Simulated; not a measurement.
Results of a calculation; reference values are marked as such.
Species: the americium ion Am64+. Configuration: [Ar] 3d10 4s2 4p1.

Level of theory: scalar-relativistic Kohn-Sham, BLYP, spin-polarised, spherical densities, point nucleus; open shells are filled with parallel spins first (spin-orbit coupling, left out, can overturn this in heavy ions) (a radial shooting solver on a logarithmic mesh with Libxc functionals).

Energy parts (hartree):
total: -26803.6585
kinetic: 32672.5447
electron-nucleus: -63279.2800
Hartree: 4145.6973
exchange-correlation: -342.6205

Orbitals (lengths in bohr, moments of r in powers of bohr; <r^-3> diverges for s and p1/2; r(90%) holds 90 % of the orbital's charge):
orbital,occ.,eigenvalue (hartree),r(90%),<1/r>,<r^-3>
1s up,1,-4767.632,0.0241,130.7,-
1s down,1,-4767.572,0.0241,130.7,-
2s up,1,-1021.022,0.0851,30.86,-
2s down,1,-1020.989,0.0851,30.85,-
2p up,3,-864.0141,0.0838,25.22,54850
2p down,3,-863.9651,0.0838,25.22,54850
3s up,1,-362.3460,0.203,11.54,-
3s down,1,-362.2893,0.203,11.54,-
3p up,3,-318.5561,0.212,9.980,14120
3p down,3,-318.4914,0.212,9.981,14120
3d up,5,-284.3622,0.198,9.223,1532
3d down,5,-284.3039,0.198,9.225,1532
4s up,1,-179.1183,0.385,5.672,-
4s down,1,-178.7888,0.385,5.677,-
4p up,1,-162.6100,0.407,5.084,5097
4p down,0,-162.2701,0.407,5.087,5105

The highest occupied level is 4p up at -4424.8 eV. Spin moment in Bohr magnetons: 1. The density falls to 0.001 e/bohr^3 at r = 0.70 bohr.

The run behind this needed 0.25 s on one thread (processor not recorded).
